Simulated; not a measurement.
An input meant for C₁₂H₁₄Mn, that is [Mn(C5H4Me)2]+ with one electron more (charge 0, doublet; atoms displaced at random, 0.08 Å in each coordinate).

```yaml
crystal:
  periodic: [false, false, false]
  atoms:
    - {symbol: Mn, position_ang: [-0.148105, -0.069217, -0.009601]}
    - {symbol: C, position_ang: [0.197678, 1.131446, 1.812110]}
    - {symbol: C, position_ang: [0.371636, 2.662302, 2.038521]}
    - {symbol: C, position_ang: [-1.166890, 0.566364, 1.801470]}
    - {symbol: C, position_ang: [-0.733856, -0.870297, 1.654099]}
    - {symbol: C, position_ang: [0.606858, -1.083140, 1.782977]}
    - {symbol: C, position_ang: [1.114966, 0.245777, 1.778286]}
    - {symbol: H, position_ang: [1.415070, 2.957403, 1.582251]}
    - {symbol: H, position_ang: [0.396242, 2.923564, 3.017901]}
    - {symbol: H, position_ang: [-0.545493, 3.099011, 1.477451]}
    - {symbol: H, position_ang: [-2.276028, 0.878240, 1.730863]}
    - {symbol: H, position_ang: [-1.553912, -1.568518, 1.822220]}
    - {symbol: H, position_ang: [1.199542, -2.035365, 1.780284]}
    - {symbol: H, position_ang: [2.373215, 0.471208, 1.822097]}
    - {symbol: C, position_ang: [-0.284732, -1.292740, -1.829269]}
    - {symbol: C, position_ang: [-0.190009, -2.746187, -1.899001]}
    - {symbol: C, position_ang: [-1.208014, -0.367290, -1.650629]}
    - {symbol: C, position_ang: [-0.607385, 1.148926, -1.801745]}
    - {symbol: C, position_ang: [0.926311, 1.006922, -1.846881]}
    - {symbol: C, position_ang: [1.125681, -0.692140, -1.900882]}
    - {symbol: H, position_ang: [0.392374, -3.284937, -1.444443]}
    - {symbol: H, position_ang: [-0.304044, -2.958377, -2.973150]}
    - {symbol: H, position_ang: [-1.201791, -3.005713, -1.484671]}
    - {symbol: H, position_ang: [-2.238079, -0.472979, -1.637333]}
    - {symbol: H, position_ang: [-1.084189, 1.933616, -1.600074]}
    - {symbol: H, position_ang: [1.721736, 1.715697, -1.684102]}
    - {symbol: H, position_ang: [2.046997, -1.011243, -1.706662]}
basis:
  gaussian: {orbitals: cc-pVDZ}
magnetization: {spin_polarized: true, initial_magnetization: 1}
hamiltonian: {xc: {name: HF}}
correlation: {active_space: {window: {electrons: 2, orbitals: 1}}}
scf: {lower_state_search: full}
output: {forces: true}
```

```sh
$ dft run in.yaml --threads 2 --pin off --events-out ev --progress --plain --max-ram 32768MiB --backend cuda --devices 0, --max-vram 18GiB
```

**Question.** Predict how the program answers.

**Answer.** The input was rejected before any iteration.
```
Error: invalid value for `correlation.active_space`: it starts from restricted Hartree–Fock orbitals; set hamiltonian.xc: hf without magnetization.spin_polarized
```

Cost: the run behind this (27 atoms in its input) lasted 0.05 s of wall time on one NVIDIA H100 GPU, with 2 threads of AMD EPYC 7R13. The host and GPU were shared with other jobs. The program was a development build.
